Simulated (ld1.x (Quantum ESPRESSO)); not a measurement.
**Cf (Z = 98): excitation energies, all-electron against TM**

Cf, norm-conserving Troullier–Martins (Kleinman–Bylander form), made with ld1.x (Quantum ESPRESSO) 7.5 (LDA (PZ), scalar-relativistic). Core [Xe] 4f14 5d10 5f9, reference 6s2 6p6 6d1 7s1.5 7p0 (charge +0.5). Waves: 6s (bound): rc 1.20 bohr; 6p (bound): rc 2.80 bohr; 6d (bound): rc 3.65 bohr. Local part: all-electron potential smoothed inside 3.30 bohr (lloc = -2). Core correction: none.

Occupied shells without a wave of their own: 7s. They enter only through the test configuration that unscreens the potential.

Energies are relative to the spin-unpolarised reference configuration 6s2 6p6 6d1 7s1.5 7p0; without spin polarisation the order of configurations can differ from experiment.

| valence configuration | charge | ΔE all-electron (eV) | error AE − PS (meV) |
| --- | --- | --- | --- |
| 6s2 6p6 6d1 7s2 7p0 | 0 | -3.105 | -598 |
| 6s2 6p6 6d1 7s1 7p0 | +1 | 4.510 | +753 |
| 6s2 6p6 6d1 7s0 7p0 | +2 | 18.041 | +2814 |
| 6s2 6p5 6d1 7s2 7p0 | +1 | 28.978 | -1290 |
| 6s2 6p6 6d1 7s0 7p1 | +1 | 9.378 | +2114 |
| 6s2 6p6 6d1.5 7s1.5 7p0 | 0 | -1.646 | +4.4 |

Q: What are ΔE and the potential's error for 6s2 6p6 6d1 7s0 7p2?

A: ΔE = 4.932 eV all-electron; the error (AE − PS) is +1670 meV.

Levels in the configuration 6s2 6p6 6d1 7s1 7p0:

```
level  all-electron (eV)  pseudo (eV)
   6s            -67.027      -66.719
   6p            -33.918      -33.614
   6d             -8.007       -7.771
   7s            -10.490       -8.811
```

These tests converged, but a pseudo level misses the all-electron one widely, so the file describes the atom poorly there or has found another state: 6s2 6p6 6d1 7s2 7p0: 7s by 1.1 eV; 6s2 6p6 6d1 7s0 7p0: empty 7s by 2.5 eV; 6s2 6p6 6d1.5 7s1.5 7p0: 7s by 1.1 eV. The 7s level has no wave, so the channel is fitted at the deeper level alone: the likely source of the large errors.

The potential misses its own reference levels by up to 1.4 eV, so it is not fit for use.

Run time: the run behind this took 3.3 s of wall time on one thread (processor not recorded).
